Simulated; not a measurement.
Results of a calculation; reference values are marked as such.
Neutral berkelium, 97 electrons, occupied as [Rn] 5f9 7s2 (the NIST ground configuration). Level of theory: scalar-relativistic Kohn-Sham, LDA (Slater exchange, VWN5 correlation), spin-unpolarised, spherical densities, point nucleus; hard spherical wall at 7 bohr (a radial shooting solver on a logarithmic mesh with Libxc functionals).

Normalised radial functions P(r) = r R(r), r in bohr:

```
   r/bohr * 5f (the largest magnitude, 0.958, reaches the edge; | marks zero)
 0.001098                             *
 0.001488                             *
 0.002017                             *
 0.002734                             *
 0.003675                             *
 0.004981                             *
 0.006751                             *
 0.009149                             *
   0.0123                             *
  0.01667                             *
  0.02259                             *
  0.03062                             *
  0.04117                             |*
  0.05579                             |*
  0.07562                             |  *
   0.1025                             |     *
   0.1378                             |         *
   0.1867                             |             *
   0.2531                             |            *
    0.343                             |    *
   0.4611                     *       |
   0.6249        *                    |
    0.847  *                          |
    1.148    *                        |
    1.543           *                 |
    2.092                  *          |
    2.835                       *     |
    3.842                          *  |
    5.165                            *|
        7                             *
```

5f: eigenvalue -2.746 eV, 1 radial node at r = 0.392 bohr, <r> = 1.25 bohr, 90 % of the charge inside 2.06 bohr.

Run time: the run behind this took 0.26 s on one thread (processor not recorded).
